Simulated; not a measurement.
Compare A (`C=C1OC[SiH2]1`) with its isomer B (`O=C1CC[SiH2]1`).

Gas-phase electronic energies from the program, PBE0-D4/def2-TZVP geometries. CCSD(T)/CBS adds triple-zeta CCSD(T) − MP2 to the extrapolated MP2 energy (def2 sets, frozen cores). DFT in def2-TZVPP. B3LYP here is the variant with VWN-RPA as its local correlation; programs differ in this.

A:

```xyz
11

C    -1.2936   -1.6119    0.0355
C    -0.4726   -0.5758   -0.0600
O    -0.1377    0.0360   -1.2561
C     0.7711    1.0967   -0.8627
Si    0.5932    0.5817    0.9571
H    -1.7613   -2.0511   -0.8388
H    -1.5091   -2.0381    1.0056
H     1.7433    0.9523   -1.3388
H     0.3653    2.0664   -1.1589
H     1.7880    0.0167    1.6368
H    -0.0865    1.5273    1.8802
```

B:

```xyz
11

O     2.146   -0.850    0.973
C     1.080   -0.475    0.587
C     0.695    0.889   -0.008
C    -0.644    0.517   -0.693
Si   -0.737   -1.115    0.267
H     1.471    1.312   -0.653
H     0.544    1.584    0.826
H    -1.446    1.241   -0.553
H    -0.516    0.350   -1.764
H    -0.993   -2.386   -0.463
H    -1.600   -1.067    1.480
```

(1) Which is lower in electronic energy at CCSD(T)/CBS, and by how much? (Estimate.)

(2) Give E(B) − E(A) in kcal/mol with MP2/def2-TZVPP, LDA (SPW92), PBE0-D4, CCSD(T)/def2-TZVPP, B2PLYP, B3LYP-D4, r2SCAN-D4. (Best estimate.)

(3) Does the order hold for the free energy at 298.15 K (harmonic terms from PBE0-D4)? (Estimate.)

Largest T1 diagnostic: 0.015.

Results:

(1) The program gave: B, by 17.7 kcal/mol.

(2) The calculation gave: MP2/def2-TZVPP -19.1, LDA (SPW92) -17.0, PBE0-D4 -18.9, CCSD(T)/def2-TZVPP -18.2, B2PLYP -17.8, B3LYP-D4 -17.1, r2SCAN-D4 -18.1. None reverses the order clearly.

(3) Computed: Yes: G(B) − G(A) = -18.2 kcal/mol.

At CCSD(T), def2-SVP lies −3.7 kcal/mol from the extrapolated value and def2-TZVPP −0.5 kcal/mol. Leaving LDA and LC-ωPBE aside and taking each functional with its dispersion term where it has one, the values, not all of them listed here, spread over 2.5 kcal/mol, from PBE-QIDH to CAM-B3LYP-D4. LDA lies +1.6 kcal/mol from PBE without D4.

Wall times of runs on species here (11 atoms): LC-wPBE/def2-TZVPP single point (2 runs), 1.8 to 1.9 s each; CAM-B3LYP-D4/def2-TZVPP single point (2 runs), 2 to 2.2 s each; B3LYP-D4/def2-TZVPP single point (2 runs), 2.6 to 2.9 s each; CCSD(T)/def2-SVP single point (2 runs), 3 to 3.5 s each; PBE0-D4/def2-TZVP relaxation (2 runs), 14 to 22 s each; PBE0-D4/def2-TZVP vibrational analysis (2 runs), 98 s to 2.2 min each. They ran on 4 threads of Intel Xeon Platinum 8488C or virtual AMD Turin. The hosts were shared with other jobs. The program was a development build.
